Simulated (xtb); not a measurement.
xtb was given this input:
```
$ xtb mol.xyz --gfn 2 --chrg 1 --uhf 1 --alpb methanol --json

# file mol.xyz
10

C     -1.30956027     0.64165426    -0.78188424
S      0.00505826    -0.41669803    -0.07959067
C      1.54492139     0.56256668    -0.18640788
O     -0.28988667    -0.66512662     1.30126565
H     -2.25756047     0.11057683    -0.72631947
H     -1.06745328     0.86084288    -1.81688002
H     -1.37449429     1.55165765    -0.18678638
H      1.41487689     1.47437405     0.39510721
H      2.36213553    -0.01741859     0.23740007
H      1.74849007     0.78282306    -1.22944318
```

Question: What does this run give for the partial charges in atom order, total energy?

Answer: 
- partial charges in atom order = C1 -0.21, S2 0.88, C3 -0.21, O4 -0.45, H5 0.15, H6 0.17, H7 0.17, H8 0.17, H9 0.15, H10 0.17
- total energy = -14.2187 Eh
